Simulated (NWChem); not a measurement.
System meant: Ga2H6; SMILES of its parts [GaH3].[GaH3]

Input file for NWChem:

```
start job
memory heap 200 mb stack 900 mb global 1100 mb
geometry units angstroms noautoz
  Ga     1.296528     0.027351     0.003467
  Ga    -1.296528    -0.027351     0.003467
  H     -0.024844     1.181454     0.007446
  H      1.953029     0.040821     1.413730
  H      1.943512     0.040772    -1.411240
  H      0.024844    -1.181454     0.007446
  H     -1.953029    -0.040821     1.413730
  H     -1.943512    -0.040772    -1.411240
end
basis spherical
  * library def2-svp
end
dft
  odft
  mult 2
  xc xpbe96 cpbe96
  iterations 150
  mulliken
end
task dft energy
```

End of the output:

```
 Summary of "ao basis" -> "" (spherical)
 ------------------------------------------------------------------------------
       Tag                 Description            Shells   Functions and Types
 ---------------- ------------------------------  ------  ---------------------
 *                          def2-svp                  on all atoms

  pbe96 is a nonlocal functional; adding pw91lda local functional.

                                 NWChem DFT Module
                                 -----------------

 Summary of "ao basis" -> "ao basis" (spherical)
 ------------------------------------------------------------------------------
       Tag                 Description            Shells   Functions and Types
 ---------------- ------------------------------  ------  ---------------------
 Ga                         def2-svp                12       32   5s4p3d
 H                          def2-svp                 3        5   2s1p

 Summary of "ao basis" -> "ao basis" (spherical)
 ------------------------------------------------------------------------------
       Tag                 Description            Shells   Functions and Types
 ---------------- ------------------------------  ------  ---------------------
 Ga                         def2-svp                12       32   5s4p3d
 H                          def2-svp                 3        5   2s1p

      Symmetry analysis of basis
      --------------------------

        a1         34
        a2         13
        b1         31
        b2         16

  number of electrons :                   68
  multiplicity        :                    2
 ------------------------------------------------------------------------
  no. of electrons and multiplicity not compatible                  68
 ------------------------------------------------------------------------
 ------------------------------------------------------------------------
  current input line :
    23: task dft energy
 ------------------------------------------------------------------------
 ------------------------------------------------------------------------
 There is an error in the input file
 ------------------------------------------------------------------------
 For more information see the NWChem manual at https://nwchemgit.github.io

0: no. of electrons and multiplicity not compatible:Received an Error in Communication
```

### Question
What is wrong, and how is it mended?

### Answer
The input was rejected before any calculation. Cause: the multiplicity doesn't fit the number of electrons (an even count wants an odd multiplicity, and the reverse). This input runs:
```
start job
memory heap 200 mb stack 900 mb global 1100 mb
geometry units angstroms noautoz
  Ga     1.296528     0.027351     0.003467
  Ga    -1.296528    -0.027351     0.003467
  H     -0.024844     1.181454     0.007446
  H      1.953029     0.040821     1.413730
  H      1.943512     0.040772    -1.411240
  H      0.024844    -1.181454     0.007446
  H     -1.953029    -0.040821     1.413730
  H     -1.943512    -0.040772    -1.411240
end
basis spherical
  * library def2-svp
end
dft
  xc xpbe96 cpbe96
  iterations 150
  mulliken
end
task dft energy
```
It converges to -3852.17841 Ha (PBE/def2-SVP).
